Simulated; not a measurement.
Consider the hydrogenolysis of the Al–O bond: `B[O][AlH][CH3]` + H₂ → `[CH3][AlH2]` + `BO`.

Calculated with an electronic-structure code (gas phase, PBE0-D4/def2-TZVP geometries, no zero-point term in ΔE). CCSD(T)/CBS adds triple-zeta CCSD(T) − MP2 to the extrapolated MP2 energy (def2 sets, frozen cores). This one scheme is used for every species. DFT in def2-TZVPP. B3LYP here is the variant with VWN-RPA as its local correlation; programs differ in this. One conformer a species, not always the lowest.

`B[O][AlH][CH3]`:

```xyz
10

B     2.065   -0.396    1.196
O     1.149   -0.031    0.302
Al   -0.015    0.433   -0.833
C    -1.881    0.042   -0.480
H     2.372    0.364    2.079
H     2.578   -1.484    1.115
H     0.538    1.168   -2.117
H    -2.024   -0.491    0.462
H    -2.310   -0.567   -1.283
H    -2.472    0.963   -0.441
```

H₂:

Cartesian coordinates in Å:
```
H -0.194 0.023 -0.318
H 0.194 -0.023 0.318
```

`[CH3][AlH2]`:

Z-matrix (Å, degrees):
```
C
Al 1 1.950
H 1 1.093 2 112.5
H 1 1.093 2 112.6 3 123.1
H 1 1.097 2 109.5 3 -118.4
H 2 1.590 1 120.6 3 29.8
H 2 1.590 1 120.6 3 -151.5
```

`BO`:

Cartesian coordinates in Å:
```
B -0.237 -0.329 -0.114
O 0.233 0.626 0.713
H -1.073 -1.062 0.329
H 0.176 -0.424 -1.238
H 0.901 1.187 0.310
```

| level | ΔE (kJ/mol) | difference from CCSD(T)/CBS |
| --- | --- | --- |
| B3LYP-D4 | 129.9 | 1.9 |
| r2SCAN0-D4 | 129.0 | 1.0 |
| BHLYP-D4 | 129.9 | 1.9 |
| PBE-QIDH | 122.8 | -5.2 |
| PBE | 116.7 | -11.3 |
| revPBE | 113.8 | -14.2 |
| PBE0 | 116.0 | -12.0 |
| r2SCAN0 | 127.7 | -0.3 |
| CAM-B3LYP | 125.2 | -2.8 |
| LC-ωPBE | 118.1 | -9.9 |
| RPA@PBE/def2-TZVPP | 119.3 | -8.7 |
| CCSD/def2-SVP | 115.0 | -13.0 |
| CCSD(T)/def2-SVP | 116.1 | -11.9 |
| MP2/def2-TZVPP | 132.6 | 4.6 |
| MP2/def2-QZVPP | 134.8 | 6.8 |
| MP2/CBS(def2) | 135.5 | 7.5 |
| CCSD(T)/CBS | 128.0 | 0 |

Largest T1 diagnostic among the species: 0.014.

In def2-TZVPP, CCSD(T) changes the Hartree–Fock value by +6.7 kJ/mol (the triples alone add +2.0 kJ/mol) and MP2 changes it by +14.3 kJ/mol. At CCSD(T), def2-SVP lies −11.9 kJ/mol from the extrapolated value and def2-TZVPP −2.9 kJ/mol. From r2SCAN to r2SCAN0 (25 % exact exchange), in def2-TZVPP and without D4, ΔE moves by −3.3 kJ/mol.

CCSD(T)/CBS has its own doubt, a few kJ/mol and more with outer-core shells, so smaller differences from it don't rank the levels.

Wall times of runs on species here (2 to 10 atoms): CCSD(T)/def2-SVP single point (4 runs), 0.1 to 3.1 s each; BHLYP-D4/def2-TZVPP single point (4 runs), 0.1 to 3.5 s each; r2SCAN0-D4/def2-TZVPP single point (4 runs), 0.15 to 6.5 s each; PBE0-D4/def2-TZVP relaxation (4 runs), 0.15 s to 1.7 min each; MP2/def2-QZVPP single point, 22 s; CCSD(T)/def2-QZVPP single point (3 runs), 0.15 s to 6.2 min each. They ran on 2 threads of Arm Neoverse V1 (where recorded). Some hosts were shared, so the times are rough. The program was a development build.
